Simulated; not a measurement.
Neutral silver, 47 electrons, occupied as [Ar] 3d10 4s2 4p5.5 4d10 5s1.5 (fractional occupations, a model configuration). Method: scalar-relativistic Kohn-Sham, PBEsol, spin-unpolarised, spherical densities, finite nucleus; Fermi nuclear charge, rms radius 4.5454 fm; computed with a radial shooting solver on a logarithmic mesh with Libxc functionals.

Radial electron density D(r) = 4 pi r^2 rho(r):

r (bohr)  D(r) (e/bohr)
0.001911          3.856
0.002206          4.914
0.002548          6.237
0.002943          7.876
0.003426          10.01
0.003957          12.48
0.004569          15.44
0.005277          18.94
0.006094          22.99
0.007038          27.57
0.008194          32.92
0.009463          38.32
0.01093           43.82
0.01262           49.10
0.01458           53.77
0.01697           57.56
0.0196            59.68
0.02263           60.13
0.02614           58.94
0.03019           56.56
0.03514           53.68
0.04058           51.82
0.04687           52.02
0.05413           55.03
0.06251           60.68
0.07277           68.03
0.08405           73.88
0.09706           76.12
0.1121            73.33
0.1295            66.24
0.1495            57.79
0.1741            51.74
0.201             51.45
0.2321            55.64
0.2681            60.21
0.3096            60.19
0.3605            52.52
0.4163            40.03
0.4808            27.44
0.5552            19.23
0.6412            16.64
0.7465            17.62
0.8621            18.60
0.9956            17.58
1.15              14.61
1.328             10.85
1.546             7.266
1.785             4.750
2.062             3.065
2.381             1.981
2.75              1.276
3.176            0.8027
3.697            0.4655
4.27             0.2561
4.931            0.1272
5.695           0.05584
6.577           0.02116
7.657          0.006243
8.843          0.001576
10.21         0.0003116

D(r) has 4 maxima, at r = 0.0219, 0.0963, 0.288, 0.869 bohr, and minima at 0.0433, 0.189, 0.652 bohr, inside which lie 2.01, 11.17, 29.09 electrons.

Time and hardware: the calculation behind this took 0.14 s (wall time) on one thread (processor not recorded).
